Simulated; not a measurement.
```yaml
crystal:
  periodic: [false, false, false]
  atoms:
    - {symbol: In, position_ang: [1.047929, 1.056610, 0.764795]}
    - {symbol: C, position_ang: [3.004621, 0.697352, 1.619601]}
    - {symbol: H, position_ang: [3.129182, -0.394956, 1.740225]}
    - {symbol: H, position_ang: [3.102793, 1.199368, 2.601297]}
    - {symbol: H, position_ang: [3.789138, 1.086468, 0.941535]}
    - {symbol: C, position_ang: [-0.300989, 2.697895, 0.294904]}
    - {symbol: H, position_ang: [0.118844, 3.668349, 0.619389]}
    - {symbol: H, position_ang: [-1.267759, 2.522817, 0.806518]}
    - {symbol: H, position_ang: [-0.478579, 2.717768, -0.798086]}
    - {symbol: O, position_ang: [0.247614, -0.770410, 0.289279]}
    - {symbol: C, position_ang: [-0.977588, -0.922130, -0.399591]}
    - {symbol: C, position_ang: [-1.615652, -2.244320, 0.036410]}
    - {symbol: C, position_ang: [-0.750443, -0.875690, -1.916098]}
    - {symbol: H, position_ang: [-1.696686, -0.097754, -0.143252]}
    - {symbol: H, position_ang: [-0.938559, -3.088236, -0.210668]}
    - {symbol: H, position_ang: [-2.591492, -2.415790, -0.463422]}
    - {symbol: H, position_ang: [-1.775859, -2.249355, 1.132953]}
    - {symbol: H, position_ang: [-0.323237, 0.103861, -2.218399]}
    - {symbol: H, position_ang: [-0.030414, -1.666101, -2.213980]}
    - {symbol: H, position_ang: [-1.692861, -1.025736, -2.483419]}
basis:
  gaussian: {orbitals: def2-TZVPD}
total_charge: -1
magnetization: {spin_polarized: true, initial_magnetization: 1}
hamiltonian: {xc: pbe0, dispersion: d4}
scf: {omitted_lower_state_checks: [starts]}
output: {orbitals: {seedname: orbitals}}
```

```sh
$ dft run in.yaml --threads 4 --pin off --events-out ev --progress --plain --max-ram 4787MiB
```

(1) Does this run fit into the memory that it is given?

Answers

(1) No. It has 398 basis functions, and the program plans for 4.88 GiB where 4.67 GiB are given.

Timing: the PBE0-D4/def2-TZVPD single point behind this (20 atoms in its input) lasted 7 s of wall time on 4 threads of Arm Neoverse V2. The host was shared, and the program was a development build.
